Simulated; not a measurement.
`C[S][Sn][Cl]` and `C[S][Sn][F]` differ in one element.

PBE0-D4/def2-TZVP geometries, multiplicity 1. Each molecule was computed in one conformer, which needn't be the lowest.

Elements past krypton have def2 core potentials.

```json
{"property": "HOMO–LUMO gap (B3LYP/def2-TZVPP) / eV", "`C[S][Sn][Cl]`": "4.24"}
{"property": "LUMO energy (PBE/def2-TZVPP) / eV", "`C[S][Sn][Cl]`": "-3.20"}
{"property": "HOMO–LUMO gap (PBE0/def2-TZVPP) / eV", "`C[S][Sn][Cl]`": "4.64"}
{"property": "LUMO energy (B3LYP/def2-TZVPP) / eV", "`C[S][Sn][Cl]`": "-2.78"}
{"property": "HOMO energy (ωB97M-V/def2-TZVPP) / eV", "`C[S][Sn][Cl]`": "-9.23"}
{"property": "HOMO energy (PBE0/def2-TZVPP) / eV", "`C[S][Sn][Cl]`": "-7.22"}
```

(1) Give the same properties after the change, and the shifts. (Estimate.)

## Answers

(1) The calculation gave: 
| property | `C[S][Sn][F]` | shift |
| --- | --- | --- |
| HOMO–LUMO gap (B3LYP/def2-TZVPP) / eV | 4.31 | 0.07 |
| LUMO energy (PBE/def2-TZVPP) / eV | -3.04 | 0.16 |
| HOMO–LUMO gap (PBE0/def2-TZVPP) / eV | 4.76 | 0.12 |
| LUMO energy (B3LYP/def2-TZVPP) / eV | -2.64 | 0.14 |
| HOMO energy (ωB97M-V/def2-TZVPP) / eV | -9.22 | 0.01 |
| HOMO energy (PBE0/def2-TZVPP) / eV | -7.18 | 0.04 |

B3LYP here is the variant with VWN-RPA as its local correlation; programs differ in this.

Wall-clock times of runs on species here (7 atoms): PBE0-D4/def2-TZVPP single point (2 runs), 3.9 to 7.5 s each; B97M-V/def2-TZVPP single point (2 runs), 13 to 15 s each; wB97M-V/def2-TZVPP single point (2 runs), 16 to 21 s each; PBE0-D4/def2-TZVP relaxation (2 runs), 37 to 57 s each; PBE0-D4/def2-TZVP vibrational analysis, 2.3 min. They ran on 2 threads (processor not recorded). The program was a development build.
